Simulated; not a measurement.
Values are calculated unless marked as measured or tabulated.
Question: Np LXXXI, configuration [Ne] 3s2 3p1. Level of theory: non-relativistic Kohn-Sham, LB94 model potential, spin-polarised, spherical densities, point nucleus; open shells are filled with parallel spins first (spin-orbit coupling, left out, can overturn this in heavy ions); relativity is left out, which matters for an element this heavy (a radial shooting solver on a logarithmic mesh with Libxc functionals). Some entries of the table are withheld. Estimate them.

orbital  occ.  eigenvalue (eV)  <r> (bohr)  <1/r> (bohr^-1)
1s down     1        -110599.9     0.01624            92.51
1s up       1        -110599.8     0.01624            92.51
2s down     1              (1)     0.06708            22.23
2s up       1              (2)     0.06707            22.24
2p up       3        -24692.50         (3)            22.24
2p down     3        -24689.61         (4)            22.23
3s up       1        -10671.24      0.1558              (5)
3s down     1        -10658.45      0.1557              (6)
3p up       1        -10498.08      0.1461            9.503
3p down     0        -10488.00      0.1460            9.518

Answer: 
(1) 2s down eigenvalue (eV): -25164.46
(2) 2s up eigenvalue (eV): -25164.02
(3) 2p up <r> (bohr): 0.05649
(4) 2p down <r> (bohr): 0.05651
(5) 3s up <1/r> (bohr^-1): 9.527
(6) 3s down <1/r> (bohr^-1): 9.537

The calculation behind this took 0.16 s of wall time on one thread (processor not recorded).
